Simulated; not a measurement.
Species: Cf62+. Configuration: [Kr] (the NIST ground configuration).

Calculated with a radial shooting solver on a logarithmic mesh with Libxc functionals: scalar-relativistic Kohn-Sham, PBEsol, spin-polarised, spherical densities, finite nucleus; Fermi nuclear charge, rms radius 5.84 fm (estimated from 0.836 A^(1/3) + 0.57 fm).

Energy parts (hartree):
| part | energy |
|---|---|
| total | -29695.9358 |
| kinetic | 36530.9688 |
| electron-nucleus | -70845.8860 |
| Hartree | 4988.6822 |
| exchange-correlation | -369.7008 |

Orbitals (lengths in bohr, moments of r in powers of bohr; r(90%) holds 90 % of the orbital's charge):
orbital  occ.  eigenvalue (hartree)  r(90%)
1s          2             -5114.858  0.0231
2s          2             -1090.857  0.0814
2p          6             -911.0413  0.0807
3s          2             -376.9598   0.195
3p          6             -327.1976   0.205
3d         10             -289.6090   0.192
4s          2             -180.3560   0.374
4p          6             -161.9557   0.397

The highest occupied level is 4p at -4407.0 eV. The density falls to 0.001 e/bohr^3 at r = 0.74 bohr. The electron density at the nucleus is 1.148e+07 e/bohr^3 (large components only). Summed over all electrons, <r^2> = 1.063 bohr^2, which gives a Langevin (diamagnetic) susceptibility term of -0.842 x 10^-6 cm^3/mol. For comparison, the ionisation energy in NIST's Atomic Spectra Database is 4329 eV (theoretical). In exact Kohn-Sham theory the highest level is minus the ionisation energy, but local and semilocal functionals leave it too shallow, through self-interaction and a potential that decays too fast; potentials with the right tail come closer.

Beside tabulated values, note that scalar-relativistic runs lack spin-orbit coupling.

The run behind this took 0.17 s of wall time on one thread (processor not recorded).
